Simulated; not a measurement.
Reactions of `[F][SnH]([F])[I]`.

Computed with an electronic-structure code on PBE0-D4/def2-TZVP structures; ΔE is electronic, products minus reactants. CCSD(T)/CBS adds triple-zeta CCSD(T) − MP2 to the extrapolated MP2 energy (def2 sets, frozen cores). This one scheme is used for every species, atoms too. Functionals use def2-TZVPP. Open shells (•) are unrestricted, without spin–orbit coupling. Spin–orbit coupling would lower the free atoms: a little for F; strongly for I, Sn. def2 core potentials past Kr. Bonds to I, Sn are less sure, by a few kJ/mol each and by 10 to 20 or more in all where they break to atoms, as the def2 sets lack core-valence functions. One conformer a species, not always the lowest.

```json
{"reaction": "`[F][SnH]([F])[I]` → 2 F• + H• + I• + Sn•", "CCSD/CBS(def2) (kJ/mol)": "1390", "PBE0-D4 (kJ/mol)": "1363", "HF/CBS(def2) (kJ/mol)": "928", "ωB97X-V (kJ/mol)": "1402", "CCSD(T)/CBS(def2) (kJ/mol)": "1427"}
{"reaction": "`[F][SnH]([F])[I]` + `OC(F)(F)F` → `[F][SnH]([F])[O]C(F)(F)F` + HI", "CCSD/CBS(def2) (kJ/mol)": "84", "PBE0-D4 (kJ/mol)": "91", "HF/CBS(def2) (kJ/mol)": "84", "ωB97X-V (kJ/mol)": "76", "CCSD(T)/CBS(def2) (kJ/mol)": "83"}
{"reaction": "`[F][SnH]([F])[I]` → `[F][Sn][F]` + HI", "CCSD/CBS(def2) (kJ/mol)": "52", "PBE0-D4 (kJ/mol)": "53", "HF/CBS(def2) (kJ/mol)": "56", "ωB97X-V (kJ/mol)": "54", "CCSD(T)/CBS(def2) (kJ/mol)": "54"}
{"reaction": "`[F][SnH]([F])[I]` + silanol → `[F][SnH]([F])[O][SiH3]` + HI", "CCSD/CBS(def2) (kJ/mol)": "65", "PBE0-D4 (kJ/mol)": "74", "HF/CBS(def2) (kJ/mol)": "61", "ωB97X-V (kJ/mol)": "62", "CCSD(T)/CBS(def2) (kJ/mol)": "65"}
{"reaction": "`[F][SnH]([F])[I]` + `N=C=O` → `O=C=[N][SnH]([F])[F]` + HI", "CCSD/CBS(def2) (kJ/mol)": "64", "PBE0-D4 (kJ/mol)": "70", "HF/CBS(def2) (kJ/mol)": "54", "ωB97X-V (kJ/mol)": "60", "CCSD(T)/CBS(def2) (kJ/mol)": "65"}
{"reaction": "`[F][SnH]([F])[I]` + CH₃SH → `C[S][SnH]([F])[F]` + HI", "CCSD/CBS(def2) (kJ/mol)": "45", "PBE0-D4 (kJ/mol)": "40", "HF/CBS(def2) (kJ/mol)": "54", "ωB97X-V (kJ/mol)": "40", "CCSD(T)/CBS(def2) (kJ/mol)": "42"}
{"reaction": "`[F][SnH]([F])[I]` + H₂O → `[OH][SnH]([F])[F]` + HI", "CCSD/CBS(def2) (kJ/mol)": "84", "PBE0-D4 (kJ/mol)": "86", "HF/CBS(def2) (kJ/mol)": "79", "ωB97X-V (kJ/mol)": "73", "CCSD(T)/CBS(def2) (kJ/mol)": "84"}
{"reaction": "`[F][SnH]([F])[I]` + H₂ → `[F][SnH2][I]` + H–F", "CCSD/CBS(def2) (kJ/mol)": "31", "PBE0-D4 (kJ/mol)": "28", "HF/CBS(def2) (kJ/mol)": "28", "ωB97X-V (kJ/mol)": "38", "CCSD(T)/CBS(def2) (kJ/mol)": "35"}
{"reaction": "`[F][SnH]([F])[I]` → I• + `[F][SnH][F]`•", "CCSD/CBS(def2) (kJ/mol)": "299", "PBE0-D4 (kJ/mol)": "284", "HF/CBS(def2) (kJ/mol)": "196", "ωB97X-V (kJ/mol)": "287", "CCSD(T)/CBS(def2) (kJ/mol)": "309"}
```

Largest T1 diagnostic: 0.018, for `[F][SnH][F]`•.

Wall times of runs on species here (2 to 9 atoms): PBE0-D4/def2-TZVPP single point (17 runs), 0.05 to 4.4 s each on 2 to 4 threads, plus one NVIDIA H100 GPU for one of the runs; wB97X-V/def2-TZVPP single point (17 runs), 0.15 to 11 s each on 2 to 4 threads, plus one NVIDIA H100 GPU for one of the runs; CCSD(T)/def2-TZVPP single point (17 runs), 0.1 to 95 s each on 2 to 4 threads, plus one NVIDIA H100 GPU for 5 of the runs; PBE0-D4/def2-TZVP relaxation (17 runs), 0.15 to 89 s each on 2 to 4 threads, plus one NVIDIA H100 GPU for 3 of the runs; PBE0-D4/def2-TZVP vibrational analysis (16 runs), 0.15 s to 1.8 min each on 2 to 4 threads, plus one NVIDIA H100 GPU for 2 of the runs. They ran on various AMD EPYC, Arm Neoverse and Intel Xeon processors (where recorded). Some hosts and some GPUs were shared, and the program was a development build.
